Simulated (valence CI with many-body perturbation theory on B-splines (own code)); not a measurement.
**Lv⁷⁷⁺: E2, M1 decay**

Level of theory: configuration interaction combined with many-body perturbation theory (CI+MBPT): three valence electrons over a frozen Dirac-Fock core [Kr], radial functions for each j: 9 s, 9 p, 10 d, 8 f, 5 g, 3 h, 1 i, with the one-electron correlation potential Σ1, the two-electron term Σ2, the three-electron term Σ3, Breit, model QED; selected CI, second order for the rest (own B-spline code, finite nucleus).

No measured spectrum was set against this ion. As an estimate, large intervals hold to a few tenths of a per cent, small ones and those within an open d or f shell to about a per cent. The list stops below the first excitations out of the core. Only levels of the ground parity were solved; by the run's estimate the other parity begins above the list, which can be wrong where configurations are misplaced. The start configuration was taken from a lighter ion of the sequence.

Lines 1 to 9 of 9 in falling wavelength, among levels below 2141100 cm⁻¹, chosen from the decays that carry over 1 % of a level's rate. Wavelengths and rates use the calculated energies. Electric multipoles are in the length gauge, E1 and E2 with the static RPA response of the core. S is in atomic units (e²a₀⁴ for E2 and M2, e²a₀⁶ for E3), for M1 in squared Bohr magnetons. Weak lines are less certain than strong ones. Lines between different terms over intervals too small for the method are left out, as are lines whose strength nearly cancels. The highest levels of a list are the least certain.

Levels are named by their leading jj configuration (3d3/2^4 stands for four electrons in 3d with j = 3/2), which in mixed levels can hold well under half, so a name can repeat and another be missing. Letters in brackets count levels of one name in rising energy.

```csv
λ vac (nm),Upper,Lower,Type,A (s⁻¹),S (a.u.)
170.2,(4d3/2^2 4d5/2) J=9/2,(4d3/2^2 4d5/2) J=5/2 [a],E2,1.70e-04,2.17e-05
154.6,(4d3/2^2 4d5/2) J=7/2,(4d3/2^2 4d5/2) J=5/2 [a],M1,2.33e+03,2.55e+00
6.729,(4d3/2^2 4d5/2) J=5/2 [a],(4d3/2^3) J=3/2,M1,6.69e+07,4.54e+00
6.592,(4d3/2^2 4d5/2) J=3/2,(4d3/2^3) J=3/2,M1,5.16e+07,2.19e+00
6.448,(4d3/2^2 4d5/2) J=7/2,(4d3/2^3) J=3/2,E2,1.62e+05,1.29e-03
6.448,(4d3/2^2 4d5/2) J=1/2,(4d3/2^3) J=3/2,M1,1.87e+07,3.73e-01
6.448,(4d3/2^2 4d5/2) J=1/2,(4d3/2^3) J=3/2,E2,3.67e+05,7.30e-04
5.888,(4d3/2^2 4d5/2) J=5/2 [b],(4d3/2^3) J=3/2,M1,3.48e+06,1.58e-01
5.888,(4d3/2^2 4d5/2) J=5/2 [b],(4d3/2^3) J=3/2,E2,1.31e+05,4.98e-04
```

Time and hardware: the run behind this took 50 s on one thread of Arm Neoverse V1. The host was shared with other jobs, which can slow a run.
